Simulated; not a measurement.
BCl$_{2}$H$_{3}$O$_{4}$Si (`O[Si](O)(O)OB(Cl)Cl`). Charge 0, multiplicity 1.

```tsv
atom	x (Å)	y (Å)	z (Å)
O1	-2.2031	0.0135	0.4747
Si2	-0.6065	-0.2411	0.4237
O3	-0.4573	-1.7840	-0.0425
O4	0.1650	0.1250	1.8102
O5	0.0794	0.8082	-0.6538
B6	1.2014	0.8730	-1.3592
Cl7	2.3663	-0.4641	-1.3722
Cl8	1.5682	2.2892	-2.3180
H9	-2.5118	0.8651	0.7853
H10	0.4165	-2.0641	-0.3246
H11	-0.0182	-0.4207	2.5763
```

**Question.** List the harmonic frequencies (cm⁻¹, unscaled) at PBE0-D4/def2-TZVP. (Best estimate.)

**Answer.** The calculation gave: 27, 55, 88, 146, 201, 220, 282, 286, 329, 335, 378, 380, 418, 525, 535, 779, 803, 817, 862, 940, 947, 995, 1030, 1427, 3900, 3929, 3940.

**Question.** Is this a minimum?

**Answer.** Yes, all 27 modes are real.

**Question.** Give the ideal-gas thermochemistry at 298.15 K and 1 bar (rigid rotor, harmonic oscillator; point group C1, symmetry number 1).

**Answer.** Zero-point energy 147.0 kJ/mol; H(298) − E = 177.0 kJ/mol; entropy 434.5 J/(mol·K), of which translation 173.4, rotation 126.9, vibration 134.2; G(298) − E = 47.5 kJ/mol. Modes under 100 cm⁻¹ are hindered rotations or soft bends, so the harmonic entropy is rough.

Wall times of runs on this molecule (11 atoms): PBE0-D4/def2-TZVP relaxation, 2.7 min; PBE0-D4/def2-TZVP vibrational analysis, 8.3 min. They ran on 4 threads of Arm Neoverse V1. The hosts were shared, and the program was a development build.
